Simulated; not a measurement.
N IV, 4 electrons, occupied as 1s1.75 2s2 3s0.25 (fractional occupations, a model configuration). Method: scalar-relativistic Kohn-Sham, PBE, spin-unpolarised, spherical densities, finite nucleus; Fermi nuclear charge, rms radius 2.5582 fm; computed with a radial shooting solver on a logarithmic mesh with Libxc functionals.

Unscreened Slater integrals over Kohn-Sham orbitals (hartree). Empty in this configuration: 2p.

| integral | value |
|---|---|
| F0(3s,3s) | 0.31760 |
| F0(3s,2s) | 0.40930 |
| G0(3s,2s) | 0.031715 |
| F0(3s,1s) | 0.46891 |
| G0(3s,1s) | 0.019233 |
| F0(3s,2p) | 0.41428 |
| G1(3s,2p) | 0.040437 |
| F0(2s,2s) | 0.84330 |
| F0(2s,1s) | 1.1813 |
| G0(2s,1s) | 0.10237 |
| F0(2s,2p) | 0.87470 |
| G1(2s,2p) | 0.52433 |
| F0(1s,1s) | 4.1638 |
| F0(1s,2p) | 1.2698 |
| G1(1s,2p) | 0.18091 |
| F0(2p,2p) | 0.92199 |
| F2(2p,2p) | 0.43583 |

Time and hardware: the calculation behind this took 0.06 s of wall time on one thread (processor not recorded).
